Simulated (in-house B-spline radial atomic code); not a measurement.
A calculation on Rn (an excited or competing configuration): its settings, and results tabulated from the run. Computed with an all-electron radial atomic-structure program (B-spline basis): Dirac-Hartree-Fock, average of the jj configuration, Fermi nucleus of rms radius 5.6915 fm.

In the input, a minus or plus after the letter marks the j = l - 1/2 or j = l + 1/2 subshell.

Command:
```bash
python run_scf.py task.json out
```
Settings (nuclear radius in fm, mass in u):
```
Z                86
configuration    1s2 2s2 2p6 3s2 3p6 3d10 4s2 4p6 4d-4 4d+5 4f14 5s2 5p6 5d10 6s2 6p6 8g-1
hamiltonian      dirac
method           hf
spin_polarised   False
nucleus          fermi
rms_radius       5.6915
atomic_mass      222.01758
speed_of_light   137.035999084
```

Output (hartree, bohr):
```
 radial grid: 93 intervals, B-splines of order 8, outer radius 245.7 bohr

 iter        energy (Eh)    residual
    1      -23580.987951    1.28e+00
    2      -23581.919756    6.17e-02
    3      -23581.942858    2.71e-02
    4      -23581.946888    1.24e-02
    5      -23581.948130    1.76e-03
    6      -23581.948202    4.07e-04
    7      -23581.948208    9.67e-05
    8      -23581.948209    8.80e-06
    9      -23581.948209    3.66e-06
   10      -23581.948209    4.65e-07

 total energy                    -23581.94821
 kinetic                           27927.9180
 electron-nucleus                 -59998.8819
 electron-electron                  8489.0157

 first-order corrections (not in the total)
   Gaunt                            32.8612
   retardation                      -3.4786
   frequency dependence             -0.7169
   self-energy                      25.4779
   Uehling                          -5.7579
   Wichmann-Kroll                    0.2824
   recoil                            0.0342

 orbital      occ     eigenvalue          <r>       <r^2>       <1/r>       <r^4>     <1/r^2>       r_max    small
 1s1/2      2.000     -3642.6262    0.0150433 0.000315314      109.17 2.78762e-07     31011.8    0.009128  1.09e-01
 2s1/2      2.000      -670.3179    0.0624955  0.00469359     27.2421 3.90644e-05     4657.95     0.05362  2.54e-02
 2p1/2      2.000      -643.8742     0.051095  0.00328637     27.1504 2.28902e-05     1471.53     0.03895  2.54e-02
 2p3/2      4.000      -542.6109    0.0604781   0.0044567     21.0733 3.90641e-05     608.592      0.0471  2.21e-02
 3s1/2      2.000      -168.2273     0.162276   0.0302867     9.98321   0.0013927     1085.56      0.1509  8.63e-03
 3p1/2      2.000      -156.3074     0.153201   0.0274616     9.87959  0.00120219     352.867      0.1404  8.57e-03
 3p3/2      4.000      -133.1185     0.170111   0.0336419     8.28952  0.00177749     148.606      0.1566  7.60e-03
 3d3/2      4.000      -113.9986     0.147563   0.0255631      8.1712  0.00115579     83.9349      0.1213  7.45e-03
 3d5/2      6.000      -109.1433     0.152829   0.0273037     7.82209  0.00130618     75.4316      0.1258  7.19e-03
 4s1/2      2.000       -42.4812     0.355343    0.142554      4.2546    0.029149     286.105      0.3375  3.03e-03
 4p1/2      2.000       -37.2355     0.355364    0.143696     4.14459   0.0303223     92.0036      0.3346  2.93e-03
 4p3/2      4.000       -31.1855     0.388705    0.171628     3.61631   0.0431372     39.5633       0.366  2.59e-03
 4d3/2      4.000       -22.7316     0.389115    0.174548     3.42686   0.0473133     21.2941      0.3558  2.38e-03
 4d5/2      5.000       -21.5911     0.402074    0.186709     3.29665   0.0551978     19.1023      0.3659  2.27e-03
 4f5/2      6.000       -10.3706     0.398386    0.186991     3.00377   0.0640463     11.0081      0.3178  1.93e-03
 4f7/2      8.000       -10.0225     0.403954    0.192197     2.95936   0.0676712     10.6578      0.3219  1.89e-03
 5s1/2      2.000        -9.1960     0.765829    0.655186     1.81755     0.60639     65.6978      0.7177  8.73e-04
 5p1/2      2.000        -7.1697     0.804845    0.727327       1.709    0.764456       20.06      0.7443  7.93e-04
 5p3/2      4.000        -5.8768     0.881189    0.871694     1.51955     1.10103     8.74563      0.8125  6.81e-04
 5d3/2      4.000        -2.8164      1.02228     1.19201     1.28688      2.2266     3.93956      0.8995  5.09e-04
 5d5/2      6.000        -2.6206      1.05285     1.26748     1.25563     2.53134     3.67059       0.928  5.00e-04
 6s1/2      2.000        -1.4982      1.82353     3.73168    0.713522     20.6305     10.9481       1.625  1.74e-04
 6p1/2      2.000        -0.9180      2.07327     4.85357    0.622181     35.9601     2.89423       1.806  1.34e-04
 6p3/2      4.000        -0.7312      2.33228     6.14849    0.544528     58.1575      1.2122       2.014  1.05e-04
 8g7/2      1.000        -0.0078      85.9985     8351.75   0.0156257 9.22472e+07 0.000434114        97.7  2.08e-07
```

Time taken, with all properties: 9.2 s on 1 thread of Arm Neoverse V1 (shared host).

For the Dirac Hamiltonian the kinetic term is c α·p + (β - 1)c².

8g7/2 reaches the box edge.
